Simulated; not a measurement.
All-electron atom: Pu V in [Xe] 4f14 5d10 5f6 6p6 (not the ground configuration).

All-electron calculation, scalar-relativistic Kohn-Sham, MS2 meta-GGA, spin-polarised, spherical densities, finite nucleus; open shells are filled with parallel spins first (spin-orbit coupling, left out, can overturn this in heavy ions); meta-GGA in the generalised Kohn-Sham scheme; Fermi nuclear charge, rms radius 5.8948 fm. Program: a radial shooting solver on a logarithmic mesh with Libxc functionals.

Energy parts (Ry):
part                        energy
total                  -59085.3541
kinetic                 70026.2821
electron-nucleus      -149802.3594
Hartree                 21665.9274
exchange-correlation     -975.2042

Orbitals (lengths in bohr, moments of r in powers of bohr; <r^-3> diverges for s and p1/2):
| orbital | occ. | eigenvalue (Ry) | <r^4> | <r^-3> | <r> |
|---|---|---|---|---|---|
| 1s down | 1 | -8988.067 | 1.746e-07 | - | 0.01322 |
| 1s up | 1 | -8988.067 | 1.746e-07 | - | 0.01322 |
| 2s up | 1 | -1697.967 | 0.00002363 | - | 0.05546 |
| 2s down | 1 | -1697.966 | 0.00002363 | - | 0.05546 |
| 2p up | 3 | -1400.791 | 0.00002199 | 52060 | 0.05199 |
| 2p down | 3 | -1400.789 | 0.00002199 | 52060 | 0.05199 |
| 3s up | 1 | -434.3162 | 0.0008314 | - | 0.1431 |
| 3s down | 1 | -434.2816 | 0.0008312 | - | 0.1431 |
| 3p up | 3 | -352.0821 | 0.001009 | 12730 | 0.1479 |
| 3p down | 3 | -352.0407 | 0.001009 | 12730 | 0.1478 |
| 3d up | 5 | -282.9032 | 0.0007823 | 1387 | 0.1347 |
| 3d down | 5 | -282.8670 | 0.0007822 | 1387 | 0.1347 |
| 4s up | 1 | -114.5483 | 0.01658 | - | 0.3092 |
| 4s down | 1 | -114.5224 | 0.01658 | - | 0.3092 |
| 4p up | 3 | -87.65497 | 0.02324 | 3384 | 0.3337 |
| 4p down | 3 | -87.63187 | 0.02323 | 3383 | 0.3337 |
| 4d up | 5 | -61.29934 | 0.02909 | 337.8 | 0.3460 |
| 4d down | 5 | -61.26788 | 0.02905 | 337.8 | 0.3460 |
| 4f up | 7 | -33.73615 | 0.03248 | 76.16 | 0.3405 |
| 4f down | 7 | -33.68241 | 0.03236 | 76.17 | 0.3404 |
| 5s up | 1 | -27.93726 | 0.2944 | - | 0.6412 |
| 5s down | 1 | -27.80790 | 0.2917 | - | 0.6399 |
| 5p up | 3 | -19.61147 | 0.4860 | 806.8 | 0.7220 |
| 5p down | 3 | -19.43152 | 0.4792 | 814.8 | 0.7195 |
| 5d up | 5 | -10.98245 | 0.9742 | 66.51 | 0.8428 |
| 5d down | 5 | -10.72831 | 0.9627 | 67.61 | 0.8389 |
| 6p up | 3 | -4.53790 | 13.52 | 144.3 | 1.661 |
| 6p down | 3 | -4.33022 | 14.60 | 134.8 | 1.692 |
| 5f up | 6 | -3.19270 | 6.141 | 7.481 | 1.241 |
| 5f down | 0 | -2.89354 | 7.081 | 7.374 | 1.267 |

The highest occupied level is 5f up at -43.439 eV. The density falls to 0.001 e/bohr^3 at r = 3.39 bohr. Summed over all electrons, <r^2> = 46.88 bohr^2, which gives a Langevin (diamagnetic) susceptibility term of -37.1 x 10^-6 cm^3/mol.

Run time: the calculation behind this took 0.28 s on one thread (processor not recorded).
